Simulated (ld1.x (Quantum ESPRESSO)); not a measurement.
Logarithmic derivatives: Sn, PAW

* Element: tin (Sn)
* Generator: ld1.x (Quantum ESPRESSO) 7.5
* Type: PAW
* Functional: LDA (PZ)
* Relativity: scalar-relativistic
* Frozen core: [Kr]
* Valence charge: 14
* Reference configuration: 4d10 5s2 5p1.5 (charge +0.5)
* Partial waves: 5s (bound): rcut 1.70, rcutus 1.95 bohr; 5s channel at 0.55 Ry: rcut 1.70, rcutus 1.95 bohr; 5p (bound): rcut 2.60, rcutus 2.85 bohr; 5p channel at 0.75 Ry: rcut 2.60, rcutus 2.85 bohr; 4d (bound): rcut 1.65, rcutus 1.85 bohr; 4d channel at -0.5 Ry: rcut 1.65, rcutus 1.85 bohr
* Local potential: all-electron potential smoothed inside 2.85 bohr (lloc = -2)
* Core correction: Bessel-smoothed model core inside 1.55 bohr
* Augmentation charge: BESSEL, radius 1.90 bohr

The phase is arctan(r·u′/u) with u = r·R(r), unwrapped; energies in Ry, scanned from -4 to 5 Ry. A pole is an energy at which the radial function vanishes at the test radius. The pseudo phase is shifted by a multiple of π to meet the all-electron one at the reference energy, and phase errors are pseudo minus all-electron; the curves can meet again beyond the range given. Levels narrower than the energy grid can be missing from the lists of poles.

| channel | radius (bohr) | reference energy (Ry) | poles, all-electron | poles, pseudo | unbroken range about the reference energy with phases within 0.05 rad | phase error 1 Ry above the reference energy (rad) |
| --- | --- | --- | --- | --- | --- | --- |
| s | 3.10 | -1.05 | -0.48 | -0.48 | the whole range | +0.000 |
| p | 3.10 | -0.52 | 0.50 | 0.50 | below 2.6 | -0.000 |
| d | 3.10 | -2.18 | -2.16, 2.25 | -2.16, 2.31 | below 3.9 | +0.000 |

Phases in the p channel:

| E (Ry) | all-electron | pseudo |
| --- | --- | --- |
| -4.00 | 1.390 | 1.390 |
| -3.76 | 1.383 | 1.382 |
| -3.52 | 1.374 | 1.374 |
| -3.28 | 1.365 | 1.364 |
| -3.04 | 1.353 | 1.353 |
| -2.80 | 1.340 | 1.339 |
| -2.56 | 1.323 | 1.323 |
| -2.32 | 1.303 | 1.303 |
| -2.08 | 1.277 | 1.277 |
| -1.84 | 1.242 | 1.242 |
| -1.60 | 1.191 | 1.191 |
| -1.36 | 1.111 | 1.111 |
| -1.12 | 0.966 | 0.966 |
| -0.88 | 0.639 | 0.639 |
| -0.64 | -0.168 | -0.168 |
| -0.40 | -0.969 | -0.969 |
| -0.16 | -1.293 | -1.293 |
| 0.08 | -1.441 | -1.441 |
| 0.32 | -1.526 | -1.526 |
| 0.56 | -1.584 | -1.584 |
| 0.80 | -1.630 | -1.630 |
| 1.04 | -1.671 | -1.671 |
| 1.28 | -1.710 | -1.710 |
| 1.52 | -1.753 | -1.753 |
| 1.76 | -1.803 | -1.804 |
| 2.00 | -1.868 | -1.872 |
| 2.24 | -1.964 | -1.973 |
| 2.48 | -2.123 | -2.150 |
| 2.72 | -2.432 | -2.519 |
| 2.96 | -3.058 | -3.263 |
| 3.20 | -3.767 | -3.940 |
| 3.44 | -4.150 | -4.257 |
| 3.68 | -4.337 | -4.412 |
| 3.92 | -4.442 | -4.502 |
| 4.16 | -4.509 | -4.562 |
| 4.40 | -4.556 | -4.605 |
| 4.64 | -4.591 | -4.639 |
| 4.88 | -4.619 | -4.668 |

Time and hardware: the run behind this needed 1.6 s of wall time on one thread (processor not recorded).
